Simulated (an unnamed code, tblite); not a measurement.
Cost and result up the ladder for trans-W(py)2(CO)4 (C14H10N2O4W) (31 atoms). Total charge 0; singlet. Geometry: r2SCAN-D4/def2-SVP.

```xyz
31

W     0.000    0.001    0.000
N     0.033   -1.373    1.755
C     0.953   -1.241    2.741
C     1.005   -2.078    3.851
C     0.075   -3.112    3.975
C    -0.877   -3.257    2.964
C    -0.866   -2.379    1.884
H     1.667   -0.424    2.617
H     1.777   -1.910    4.606
H     0.092   -3.786    4.835
H    -1.633   -4.044    2.999
H    -1.599   -2.467    1.079
N    -0.033    1.374   -1.755
C    -0.761    2.517   -1.747
C    -0.807    3.398   -2.822
C    -0.074    3.111   -3.976
C     0.679    1.936   -3.994
C     0.675    1.103   -2.879
H    -1.323    2.715   -0.831
H    -1.417    4.300   -2.742
H    -0.090    3.785   -4.837
H     1.275    1.652   -4.865
H     1.254    0.177   -2.864
C     1.618    1.135    0.515
O     2.510    1.861    0.676
C    -1.626   -0.801   -0.940
O    -2.529   -1.147   -1.584
C    -1.208    1.100    1.227
O    -1.873    1.611    2.030
C     1.215   -1.432   -0.800
O     1.889   -2.323   -1.118
```

The unnamed code on 2 threads of AMD EPYC 7R13 on a shared host and a share (18 GiB) of an NVIDIA H100 80GB HBM3; xTB runs through tblite. Times are rough, summed over both states, and most runs start from the orbitals of an earlier one. No level here is sound enough to serve as a yardstick. The other state is a triplet at its own geometry.

In the def2 sets W takes a core potential; there is no spin–orbit coupling. The xTB rows come from tblite. LC-ωPBE has ω = 0.4 bohr⁻¹. Correlated methods freeze 20 core orbitals; core or outer-core shells of W are correlated, in sets that lack core-valence functions. The rows differ in basis, and correlated rows in double-zeta sets carry the largest basis error. Single mean-field runs in def2-TZVP are fitted with def2-universal-jkfit. HOMO above LUMO, or a gap near zero within one spin, warns that the state may not be the lowest or that an electron is smeared out. The name describes the singlet; other states may take another shape.

Run but left out: HF/def2-SVP, MP2/def2-SVP (singlet: restricted singlet, unstable towards broken spin symmetry).

Correlated methods converge slowly with the basis, most of all in double-zeta sets.

xTB has no spin-polarisation term.

```
                            level  functions  wall time  triplet − singlet (eV)                                                                           remarks
                         GFN1-xTB        109          –                    2.26                                                                                 –
                         GFN2-xTB         99          –                    1.83                                                                                 –
                 PBE-D4/def2-TZVP        720       12 s                    1.89  gap within one spin near zero (triplet), restricted SCF unstable in HF (singlet)
  PBE0-D4/def2-TZVP (with forces)        720       12 s                    1.84                                           restricted SCF unstable in HF (singlet)
              r2SCAN-D4/def2-TZVP        720       14 s                    1.82                                           restricted SCF unstable in HF (singlet)
                 RPA@PBE/def2-SVP        362       16 s                    1.98                                                                                 –
                LC-ωPBE/def2-TZVP        720       16 s                    1.56                                           restricted SCF unstable in HF (singlet)
revPBE-D4/def2-TZVP (with forces)        720       16 s                    1.87  gap within one spin near zero (triplet), restricted SCF unstable in HF (singlet)
                ωB97X-V/def2-TZVP        720       26 s                    1.74                                           restricted SCF unstable in HF (singlet)
```
